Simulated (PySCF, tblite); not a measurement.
Isomers of C3H11N2Si (doublet state). Computed values, GFN2-xTB/tblite, gas phase, harmonic and unscaled. Against measured fundamentals such values can be off by several per cent, at times by over 20. Modes of hydrogen on silicon can be 10 to 20 % off. One conformer each. Open shells enter through the occupations alone, without spin polarisation, and single modes of such species can be off by tens of per cent.

Electronic energies: B3LYP/pcH-1 single points on the GFN2-xTB geometries (PySCF, gas phase).

| SMILES | electronic energy, lowest = 0 (kcal/mol) |
| --- | --- |
| CCN[SiH2][N]C | 15.5 |
| CCN[SiH]NC | 0.0 |
| CC[N][SiH2]NC | 16.2 |
| C[CH]N[SiH2]NC | 1.8 |

How do GFN2-xTB zero-point energies change the relative energies?

| SMILES | ZPE (kcal/mol) | of it from modes above 1550 cm⁻¹ | electronic (kcal/mol) | with ZPE, lowest = 0 (kcal/mol) | lowest mode (cm⁻¹) | rings |
| --- | --- | --- | --- | --- | --- | --- |
| CCN[SiH]NC | 89.2 | 46.8 | 0.0 | 1.6 | 58 | 0 |
| C[CH]N[SiH2]NC | 85.8 | 45.9 | 1.8 | 0.0 | 56 | 0 |
| CCN[SiH2][N]C | 85.8 | 44.8 | 15.5 | 13.6 | 43 | 0 |
| CC[N][SiH2]NC | 86.3 | 45.0 | 16.2 | 14.8 | 17 | 0 |

The zero-point energies span 3.4 kcal/mol, from `CCN[SiH2][N]C` to `CCN[SiH]NC`. With it `C[CH]N[SiH2]NC` becomes the lowest.

And how do the electronic energies of GFN2-xTB itself compare?

`CCN[SiH]NC` 1.3; `C[CH]N[SiH2]NC` 0.0; `CCN[SiH2][N]C` 4.4; `CC[N][SiH2]NC` 4.2 kcal/mol, lowest = 0. Against the energies above, taken from the same isomer `CCN[SiH]NC`, the largest difference is 13.3 kcal/mol.

What do entropy and thermal enthalpy add at 298.15 K and 1 bar (rigid rotor, harmonic oscillator, one conformer each)?

| SMILES | point group | symmetry number | S (cal/(mol K)) | H − H(0) (kcal/mol) | ZPE + H − H(0) − TS (kcal/mol) |
| --- | --- | --- | --- | --- | --- |
| CCN[SiH]NC | C1 | 1 | 96.6 | 6.57 | 67.0 |
| C[CH]N[SiH2]NC | C1 | 1 | 97.0 | 6.83 | 63.8 |
| CCN[SiH2][N]C | C1 | 1 | 99.0 | 6.76 | 63.0 |

S holds R ln(2S + 1) for the spin.

Not tabulated: `CC[N][SiH2]NC` (lowest mode only 17 cm⁻¹).

Wall times with 17 atoms in the input: PySCF (4 runs), 69 to 82 s each. They ran on one thread of Arm Neoverse V1 or Arm Neoverse V2. The times give a sense of scale. The hosts were shared with other jobs, which can slow a run.
